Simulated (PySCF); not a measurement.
Ionisation energy of At+ by level of theory

At+ [Xe] 4f14 5d10 6s2 6p4 (3P) → At(2+) [Xe] 4f14 5d10 6s2 6p3 (4S), as a difference of total energies. All numbers are calculated (PySCF 2.14, scalar relativity through the core potential, in def2-QZVPPD with the def2 core potential (60 electrons) (8s7p5d4f1g, 91 functions)). Correlated levels: valence: 5s2 5p6 5d10 frozen; valence and next inner shell: nothing frozen outside the core potential. The calculations carry no spin-orbit coupling.

| method | ionisation energy (eV) | difference from reference (eV) |
| --- | --- | --- |
| UHF | 16.644 | -1.236 |
| LDA | 18.065 | +0.185 |
| PBE | 17.723 | -0.157 |
| PBE0 | 17.724 | -0.156 |
| r2SCAN | 17.674 | -0.206 |
| CAM-B3LYP | 17.950 | +0.070 |
| B97-3 | 17.715 | -0.165 |
| HSE06 | 17.765 | -0.115 |
| B3LYP | 17.921 | +0.041 |
| MP2 (valence) | 17.370 | -0.510 |
| SCS-MP2 (valence) | 17.451 | -0.429 |
| MP2 (valence and next inner shell) | 17.559 | -0.321 |
| SCS-MP2 (valence and next inner shell) | 17.573 | -0.307 |

Reference: 17.88 ± 0.02 eV (semi-empirical (NIST evaluation); NIST Atomic Spectra Database, ionization energies).

Spin-orbit coupling is strong in these open shells (close to jj coupling). The scalar numbers leave it out and a first-order estimate fails, so it can dominate the gap to the real levels.

Errors of the correlated levels include the incompleteness of this basis and the frozen core.
